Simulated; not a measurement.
Reactions of `CBO[SiH](N)F`.

Calculated with an electronic-structure code (gas phase, PBE0-D4/def2-TZVP geometries, no zero-point term in ΔE). CBS: MP2 limit from def2 TZ/QZ plus the TZ coupled-cluster correction, frozen cores. This one scheme is used for every species, atoms too. Functionals use def2-TZVPP. Open shells (•) are unrestricted, without spin–orbit coupling. Spin–orbit coupling would lower the free atoms: a little for B, C, F, O, Si. One conformer a species, not always the lowest.

```json
{"reaction": "`CBO[SiH](N)F` + H₂ → `CBO[SiH2]F` + NH₃", "PBE0-D4 (kcal/mol)": "13.1", "CCSD/CBS(def2) (kcal/mol)": "12.8", "CCSD(T)/CBS(def2) (kcal/mol)": "13.4"}
{"reaction": "`CBO[SiH](N)F` + `N[SiH](O)F` → `N[Si@@H](F)O[Si@@H](N)F` + `CBO`", "PBE0-D4 (kcal/mol)": "-5.8", "CCSD/CBS(def2) (kcal/mol)": "-5.6", "CCSD(T)/CBS(def2) (kcal/mol)": "-5.5"}
{"reaction": "`CBO[SiH](N)F` + `N[SiH3]` → `CBN[SiH3]` + `N[SiH](O)F`", "PBE0-D4 (kcal/mol)": "0.2", "CCSD/CBS(def2) (kcal/mol)": "1.1", "CCSD(T)/CBS(def2) (kcal/mol)": "0.6"}
{"reaction": "`CBO[SiH](N)F` → B• + C• + F• + 7 H• + N• + O• + Si•", "PBE0-D4 (kcal/mol)": "1231.5", "CCSD/CBS(def2) (kcal/mol)": "1222.8", "CCSD(T)/CBS(def2) (kcal/mol)": "1238.2"}
{"reaction": "`CBO[SiH](N)F` + BH₃ → `B[SiH](N)F` + `CBO`", "PBE0-D4 (kcal/mol)": "28.2", "CCSD/CBS(def2) (kcal/mol)": "32.4", "CCSD(T)/CBS(def2) (kcal/mol)": "31.8"}
```

Largest T1 diagnostic: 0.014, for B•.

Wall times of runs on species here: PBE0-D4/def2-TZVP relaxation (11 runs), 0.15 to 87 s each. They ran on 2 to 4 threads of various AMD EPYC, Arm Neoverse and Intel Xeon processors (where recorded), plus one NVIDIA H100 GPU for 2 of the runs. Some shared hosts and GPUs; development build.
